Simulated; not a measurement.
Consider the redistribution: `[SH][Al]([Cl])[Cl]` + `OB(Cl)CF` → `[F][Al]([SH])[Cl]` + `OB(Cl)CCl`.

Computed with an electronic-structure code on PBE0-D4/def2-TZVP structures; ΔE is electronic, products minus reactants. CBS: MP2 limit from def2 TZ/QZ plus the TZ coupled-cluster correction, frozen cores. Functionals use def2-TZVPP. HSE06 is defined as in plane-wave codes. Each species was taken in one conformer, which may not be the lowest.

Task: Is it downhill or uphill in electronic energy at CCSD(T)/CBS, and by how much? (Estimate.)

Result: The calculation gave: Downhill: ΔE = -77.7 kJ/mol.

Task: What do these levels give: BLYP-D4, r2SCAN-D4, r2SCAN0-D4, HSE06-D4, CAM-B3LYP-D4, BLYP, r2SCANh, r2SCAN0, HF/def2-SVP, HF/def2-TZVPP, MP2/def2-TZVPP, HF/def2-QZVPP? (Estimate.)

Result: Computed: BLYP-D4 -72.2, r2SCAN-D4 -69.5, r2SCAN0-D4 -68.8, HSE06-D4 -66.5, CAM-B3LYP-D4 -69.9, BLYP -70.3, r2SCANh -69.0, r2SCAN0 -68.6, HF/def2-SVP -44.1, HF/def2-TZVPP -57.9, MP2/def2-TZVPP -81.3, HF/def2-QZVPP -60.5 kJ/mol.

Task: What do rigid-rotor, harmonic-oscillator terms from PBE0-D4/def2-TZVP frequencies (298.15 K, 1 bar) make of the CCSD(T)/CBS value? (An estimate is asked.)

Result: The calculation gave: ΔZPE = -0.4 kJ/mol, ΔH = -78.6 kJ/mol, ΔS = -7 J/(mol·K), ΔG = -76.5 kJ/mol.

Largest T1 diagnostic among the species: 0.012.

At CCSD(T), def2-SVP lies +15.7 kJ/mol from the extrapolated value and def2-TZVPP +3.0 kJ/mol. Leaving LDA and LC-ωPBE aside and taking each functional with its dispersion term where it has one, the values, not all of them listed here, spread over 7.0 kJ/mol, from B2PLYP to HSE06-D4. LDA lies −3.7 kJ/mol from PBE without D4.

Wall times of runs on species here (5 to 8 atoms): BLYP-D4/def2-TZVPP single point (4 runs), 1.1 to 3.2 s each; CAM-B3LYP-D4/def2-TZVPP single point (4 runs), 1.8 to 6 s each; r2SCAN0-D4/def2-TZVPP single point (4 runs), 3.1 to 9.5 s each; PBE0-D4/def2-TZVP vibrational analysis (4 runs), 32 s to 3.5 min each. They ran on 2 to 4 threads of Arm Neoverse V1 or Arm Neoverse V2 (where recorded). Some hosts were shared, and the program was a development build.
